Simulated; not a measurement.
All-electron atom: Pa V in [Rn] 5f1.

Method: non-relativistic Kohn-Sham, SCAN, spin-unpolarised, spherical densities, point nucleus; meta-GGA in the generalised Kohn-Sham scheme; relativity is left out, which matters for an element this heavy; computed with a radial shooting solver on a logarithmic mesh with Libxc functionals.

Energy parts (eV):
part                       energy
total                  -680560.74
kinetic                 680425.18
electron-nucleus      -1611047.07
Hartree                 261702.85
exchange-correlation    -11641.70

Orbitals (lengths in bohr, moments of r in powers of bohr):
\begin{tabular}{lrrr}
orbital & occ. & eigenvalue (eV) & <r> \\ \hline
1s & 2 & -98328.18 & 0.01662 \\
2s & 2 & -17064.74 & 0.06955 \\
2p & 6 & -16499.09 & 0.05868 \\
3s & 2 & -4323.281 & 0.1733 \\
3p & 6 & -4045.379 & 0.1645 \\
3d & 10 & -3527.535 & 0.1428 \\
4s & 2 & -1117.777 & 0.3702 \\
4p & 6 & -989.4357 & 0.3703 \\
4d & 10 & -751.7561 & 0.3676 \\
4f & 14 & -425.8538 & 0.3560 \\
5s & 2 & -273.9463 & 0.7696 \\
5p & 6 & -224.6787 & 0.8037 \\
5d & 10 & -139.1768 & 0.8969 \\
5f & 1 & -44.2220 & 1.266 \\
6s & 2 & -70.3972 & 1.667 \\
6p & 6 & -55.6913 & 1.825 \\
\end{tabular}

The highest occupied level is 5f at -44.222 eV. For comparison, the ionisation energy in NIST's Atomic Spectra Database is 44.3 eV (theoretical). In exact Kohn-Sham theory the highest level is minus the ionisation energy, but local and semilocal functionals leave it too shallow, through self-interaction and a potential that decays too fast; potentials with the right tail come closer. Summed over all electrons, <r^2> = 50.47 bohr^2, which gives a Langevin (diamagnetic) susceptibility term of -40 x 10^-6 cm^3/mol. Virial ratio -V/T = 2.00020. The electron density at the nucleus is 5.437e+05 e/bohr^3.

Beside tabulated values, note that spin-unpolarised runs miss the spin-polarisation part of the exchange energy of open shells.

The run behind this needed 0.17 s of wall time on one thread (processor not recorded).
